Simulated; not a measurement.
Reactions of C₂H₇PS (`CCSP`).

Isolated molecules relaxed with PBE0-D4/def2-TZVP; ΔE leaves out vibrations. CCSD(T)/CBS adds triple-zeta CCSD(T) − MP2 to the extrapolated MP2 energy (def2 sets, frozen cores). This one scheme is used for every species. DFT in def2-TZVPP. B3LYP here is the variant with VWN-RPA as its local correlation; programs differ in this. Triplets are unrestricted, without spin–orbit coupling. def2 core potentials past Kr. For Ga, In, Se outer-core shells are correlated without core-valence functions, which leaves a few kJ/mol of doubt a bond. Scalar relativity is left out up to krypton. One conformer a species, not always the lowest.

```
                                                 reaction  CCSD(T)/CBS(def2) (kcal/mol)
             `CCSP` + `[SH][GaH2]` → `CC[S][GaH2]` + `PS`                           1.6
   `CCSP` + `C[NH][InH][OH]` → `C[N](C)[InH][OH]` + `CSP`                           6.7
`CCSP` + `C#C[SiH2]S[SiH3]` → `C#C[SiH2]P` + `CCSS[SiH3]`                             ?
           `CCSP` + `[PH2][GaH2]` → `P[PH][GaH2]` + `CCS`                             ?
                       `CCSP` → `[CH2]` (triplet) + `CSP`                         105.1
        `CCSP` + `O[Si]1(F)CO1` → `CO[Si]1(F)CO1` + `CSP`                             ?
            `CCSP` + `C1N[SiH2]1` → `PN1C[SiH2]1` + `CCS`                           3.3
          `CCSP` + `N[SiH2]OC=O` → `N[SiH2]OP` + `CCSC=O`                           5.2
                        `CCSP` + `CNC` → `CCN(C)C` + `PS`                           1.7
                         `CCSP` + H₂Se → `P[SeH]` + `CCS`                          -1.8
```

Fill in the missing values. (An estimate is asked.)

The program gave: `CCSP` + `C#C[SiH2]S[SiH3]` → `C#C[SiH2]P` + `CCSS[SiH3]`: +17.9 kcal/mol; `CCSP` + `[PH2][GaH2]` → `P[PH][GaH2]` + `CCS`: +0.7 kcal/mol; `CCSP` + `O[Si]1(F)CO1` → `CO[Si]1(F)CO1` + `CSP`: +15.2 kcal/mol.

Largest T1 diagnostic: 0.016, for `C[N](C)[InH][OH]`.

Wall times of runs on species here (3 to 16 atoms): PBE0-D4/def2-TZVPP single point (25 runs), 0.5 to 12 s each on 2 to 4 threads, plus one NVIDIA H100 GPU for one of the runs; PBE0-D4/def2-TZVP vibrational analysis (21 runs), 1.9 s to 9.5 min each on 2 to 4 threads, plus one NVIDIA H100 GPU for 2 of the runs. They ran on various AMD EPYC, Arm Neoverse and Intel Xeon processors (where recorded). Some hosts and some GPUs were shared, so the times are rough. The program was a development build.
